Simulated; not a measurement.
Reaction (redistribution): `C[SiH2]B(F)Cl` + `C[SiH](F)CCl` → `FB(Cl)CCl` + `C[SiH2][SiH](C)F`

Calculated with an electronic-structure code (gas phase, PBE0-D4/def2-TZVP geometries, no zero-point term in ΔE). CBS: MP2 limit from def2 TZ/QZ plus the TZ coupled-cluster correction, frozen cores. Functionals use def2-TZVPP. B3LYP here is the variant with VWN-RPA as its local correlation; programs differ in this. One conformer a species, not always the lowest.

```
             level  ΔE (kcal/mol)  difference from CCSD(T)/CBS
            PBE-D4           -3.1                         -1.8
         r2SCAN-D4           -2.3                         -1.0
           PBE0-D4           -3.0                         -1.7
           ωB97X-V           -1.7                         -0.4
           ωB97M-V           -1.0                          0.3
            B2PLYP           -1.9                         -0.6
            r2SCAN           -2.3                         -1.0
              PBE0           -3.0                         -1.7
             B3LYP           -2.4                         -1.1
    MP2/def2-TZVPP           -1.4                         -0.1
CCSD(T)/def2-TZVPP           -1.8                         -0.5
     HF/def2-QZVPP           -2.1                         -0.8
    MP2/def2-QZVPP           -1.1                          0.2
SCS-MP2/def2-QZVPP           -1.2                          0.1
      HF/CBS(def2)           -2.1                         -0.8
    CCSD/CBS(def2)           -1.4                         -0.1
       CCSD(T)/CBS           -1.3                            0
```

Largest T1 diagnostic among the species: 0.013.

CCSD(T)/CBS has its own doubt, a few kJ/mol and more with outer-core shells, so smaller differences from it don't rank the levels.

Wall times of runs on species here (7 to 14 atoms): PBE-D4/def2-TZVPP single point (4 runs), 1.6 to 3.5 s each; r2SCAN-D4/def2-TZVPP single point (4 runs), 2.5 to 7.5 s each; B97M-V/def2-TZVPP single point (2 runs), 4.7 to 13 s each; wB97M-V/def2-TZVPP single point (4 runs), 6.5 to 18 s each; PBE0-D4/def2-TZVP relaxation (4 runs), 13 to 92 s each; CCSD(T)/def2-TZVPP single point (4 runs), 2.1 to 4.3 min each. They ran on 2 to 4 threads of various AMD EPYC and Arm Neoverse processors. The hosts were shared with other jobs. The program was a development build.
